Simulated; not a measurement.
`[OH][Zr]([OH])([F])[SH]` + `NC([SiH3])[SeH]` → `[OH][Zr]([OH])([F])[SeH]` + `NC([SiH3])S`  (redistribution)

Calculated with an electronic-structure code (gas phase, PBE0-D4/def2-TZVP geometries, no zero-point term in ΔE). CCSD(T)/CBS adds triple-zeta CCSD(T) − MP2 to the extrapolated MP2 energy (def2 sets, frozen cores). DFT in def2-TZVPP. B3LYP here is the variant with VWN-RPA as its local correlation; programs differ in this. def2 core potentials past Kr. For Se, Zr outer-core shells are correlated without core-valence functions, which leaves a few kJ/mol of doubt a bond. Scalar relativity is left out up to krypton. One conformer a species, not always the lowest.

`[OH][Zr]([OH])([F])[SH]`:

Z-matrix (Å, degrees):
```
Zr
O 1 1.907
F 1 1.911 2 107.7
O 1 1.903 2 114.3 3 122.9
S 1 2.467 2 108.8 3 -119.5
H 2 0.953 1 168.6 3 -134.6
H 4 0.953 1 169.7 2 -16.8
H 5 1.347 1 91.9 2 45.1
```

`NC([SiH3])[SeH]`:

Z-matrix (Å, degrees):
```
C
Si 1 1.890
Se 1 1.979 2 110.7
N 1 1.453 2 114.6 3 -119.6
H 1 1.092 2 111.0 3 117.9
H 2 1.486 1 107.9 3 65.1
H 2 1.488 1 112.4 3 -56.1
H 2 1.491 1 108.8 3 -177.1
H 3 1.471 1 96.1 2 31.8
H 4 1.013 1 111.7 2 44.8
H 4 1.012 1 111.1 2 -76.7
```

`[OH][Zr]([OH])([F])[SeH]`:

Cartesian coordinates in Å:
```
O -1.141 0.339 -1.264
Zr 0.050 0.316 0.223
O -0.724 -0.357 1.824
F 0.684 2.097 0.488
Se 2.031 -1.297 -0.289
H -1.823 0.219 -1.918
H -1.276 -0.667 2.537
H 2.199 -0.649 -1.601
```

`NC([SiH3])S`:

```xyz
11

N    -0.935    1.087    0.522
C    -0.273   -0.203    0.524
Si    0.413   -0.610   -1.191
S     1.090   -0.235    1.717
H    -1.736    1.084   -0.099
H    -1.251    1.334    1.453
H    -0.896   -1.044    0.868
H     0.886   -2.017   -1.214
H     1.530    0.318   -1.498
H    -0.656   -0.439   -2.218
H     1.828    0.727    1.134
```

```
             level  ΔE (kcal/mol)  difference from CCSD(T)/CBS
         r2SCAN-D4           -2.7                          0.3
          B3LYP-D4           -2.3                          0.7
           ωB97X-V           -3.1                         -0.1
            B2PLYP           -2.7                          0.3
   CCSD/def2-TZVPP           -2.7                          0.3
     HF/def2-QZVPP           -4.3                         -1.3
    MP2/def2-QZVPP           -3.1                         -0.1
SCS-MP2/def2-QZVPP           -2.8                          0.2
     MP2/CBS(def2)           -3.3                         -0.3
    CCSD/CBS(def2)           -3.2                         -0.2
       CCSD(T)/CBS           -3.0                            0
```

Largest T1 diagnostic among the species: 0.017.

In def2-TZVPP, CCSD(T) changes the Hartree–Fock value by +1.7 kcal/mol (the triples alone add +0.2 kcal/mol) and MP2 changes it by +1.5 kcal/mol. From PBE to PBE0 (25 % exact exchange), in def2-TZVPP and without D4, ΔE moves by −0.8 kcal/mol.

CCSD(T)/CBS has its own doubt, a few kJ/mol and more with outer-core shells, so smaller differences from it don't rank the levels.

Wall-clock times of runs on species here (8 to 11 atoms): PBE0-D4/def2-TZVPP single point (4 runs), 3.6 to 4.5 s each on 2 to 4 threads; B3LYP-D4/def2-TZVPP single point (4 runs), 5.5 to 7 s each on 2 to 4 threads; wB97X-V/def2-TZVPP single point (4 runs), 9.5 to 12 s each on 2 to 4 threads; MP2/def2-QZVPP single point (4 runs), 3 to 30 s each on 2 to 4 threads, plus one NVIDIA H100 GPU for one of the runs; CCSD(T)/def2-TZVPP single point (4 runs), 3.5 s to 7.6 min each on 2 to 4 threads, plus one NVIDIA H100 GPU for one of the runs; PBE0-D4/def2-TZVP vibrational analysis, 2.7 min on 4 threads. They ran on various AMD EPYC and Arm Neoverse processors. The hosts and some GPUs were shared, and the program was a development build.
